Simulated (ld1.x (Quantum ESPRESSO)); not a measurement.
# Before and after: TM semilocal potential for einsteinium (Es)

- Element: Es
- Generator: ld1.x (Quantum ESPRESSO) 7.5
- Type: norm-conserving Troullier–Martins (semilocal form)
- Functional: LDA (PZ)
- Relativity: scalar-relativistic
- Frozen core: [Rn]
- Valence charge: 13
- Reference configuration: 5f11 6d0 7s2 7p0
- Partial waves: 7s (bound): rc 3.50 bohr; 7p (bound, empty): rc 4.05 bohr; 5f (bound): rc 1.20 bohr; 6d (bound, empty): rc 3.40 bohr
- Local potential: the d channel
- Core correction: none

Change: wave 7s (bound): rc 3.50 bohr becomes 7s (bound): rc 3.66 bohr.

Cutoffs: the cutoffs (Ry, on a coarse ladder) from which the occupation-weighted sum of valence levels, in a spherical-Bessel basis at the reference potential, stays within 10 and 1 mRy of its value at 400 Ry; they do not see the model core or the augmentation charge, which bear on the density cutoff. Errors are all-electron minus pseudo energies relative to the spin-unpolarised reference configuration.

How do hardness, ghosts and transferability respond?

The potential gets neither clearly harder nor softer (180 Ry and 200 Ry → 180 Ry and 200 Ry); the errors of the 9 common tests hardly move; neither file shows a bound ghost. A semilocal file is local in each channel, so a ghost entry of none says nothing of the separable form that plane-wave codes build from it.

| quantity | base | changed |
| --- | --- | --- |
| cutoff, loose | 180 Ry | 180 Ry |
| cutoff, tight | 200 Ry | 200 Ry |
| bound ghosts | none | none |
| error for 5f11 6d0 7s1 7p0, meV [ΔE 6.94 eV] | +15 | +15 |
| error for 5f11 6d0 7s0 7p0, meV [ΔE 19.68 eV] | +154 | +145 |
| error for 5f10 6d0 7s0 7p0, meV [ΔE 46.29 eV] | -341 | -389 |
| error for 5f9 6d0 7s0 7p0, meV [ΔE 88.53 eV] | -2433 | -2528 |
| error for 5f11 6d0.5 7s1.5 7p0, meV [ΔE 1.71 eV] | -1.2 | -0.9 |
| error for 5f12 6d0 7s0 7p0, meV [ΔE 6.94 eV] | -292 | -272 |
| error for 5f11 6d0 7s1.5 7p0, meV [ΔE 2.77 eV] | +1.6 | +1.7 |
| error for 5f11 6d0 7s2 7p0 (spin-polarised), meV [ΔE -1.14 eV] | +1491 | +1491 |
| error for 5f11 6d0 7s1 7p0 (spin-polarised), meV [ΔE 5.55 eV] | +1541 | +1545 |
| s: phases at 4.42 bohr within 0.05 rad from the reference energy up to (Ry; the scan ends near 5) | 0.8 | 0.7 |
| p: phases at 4.42 bohr within 0.05 rad from the reference energy up to (Ry; the scan ends near 5) | 1.1 | 1.1 |
| d: phases at 4.42 bohr within 0.05 rad from the reference energy up to (Ry; the scan ends near 5) | 3.5 | 3.5 |
| f: phases at 4.42 bohr within 0.05 rad from the reference energy up to (Ry; the scan ends near 5) | n/a | n/a |

Timing: two timed runs behind this needed 2.4 s of wall time each, on one thread (processor not recorded).
